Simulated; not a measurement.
Reactions of BH5SSi, SMILES `BS[SiH3]`.

Computed with an electronic-structure code on PBE0-D4/def2-TZVP structures; ΔE is electronic, products minus reactants. CCSD(T)/CBS adds triple-zeta CCSD(T) − MP2 to the extrapolated MP2 energy (def2 sets, frozen cores). This one scheme is used for every species. Functionals use def2-TZVPP. def2 core potentials past Kr. For Mg, Te, V outer-core shells are correlated without core-valence functions, which leaves a few kJ/mol of doubt a bond. Scalar relativity is left out up to krypton. Each species was taken in one conformer, which may not be the lowest.

```tsv
reaction	PBE-D4 (eV)	CCSD(T)/CBS(def2) (eV)
`BS[SiH3]` + `[OH][Mg][N]([SiH3])[SiH3]` → `[SiH3][O][Mg][N]([SiH3])[SiH3]` + `BS`	-0.62	-0.79
`BS[SiH3]` + `C=C[SiH3]` → `B/C=C/[SiH3]` + `[SiH3]S`	0.78	0.75
`BS[SiH3]` + `OCO[SiH3]` → `BOCO[SiH3]` + `[SiH3]S`	-0.48	-0.56
`BS[SiH3]` + `O[SiH](S)Cl` → `BO[SiH](S)Cl` + `[SiH3]S`	-0.28	-0.38
`BS[SiH3]` → `BS` + `[SiH2]`	2.97	2.95
`BS[SiH3]` + `OB(F)F` → `FB(F)O[SiH3]` + `BS`	-0.26	-0.39
`BS[SiH3]` + `N=C(O)[SiH2][SiH3]` → `BS[SiH2][SiH2][SiH3]` + `N=CO`	-0.35	-0.24
`BS[SiH3]` + H₂Te → `B[TeH]` + `[SiH3]S`	0.15	0.12
`BS[SiH3]` + `[CH3][Al]([F])[SH]` → `[CH3][Al]([F])[S][SiH3]` + `BS`	-0.14	-0.13
`BS[SiH3]` + `C[N]=[V]([NH2])([NH2])[NH2]` → `BS[SiH2]C` + `[NH]=[V]([NH2])([NH2])[NH2]`	-0.48	-0.51
```

Largest T1 diagnostic: 0.032, for `[NH]=[V]([NH2])([NH2])[NH2]`, so its coupled-cluster energy is less sure.

Wall-clock times of runs on species here: PBE0-D4/def2-TZVP vibrational analysis (21 runs), 0.9 s to 5.1 min each. They ran on 2 to 4 threads of various AMD EPYC, Arm Neoverse and Intel Xeon processors (where recorded), plus one NVIDIA H100 GPU for 3 of the runs. Some shared hosts and GPUs; development build.
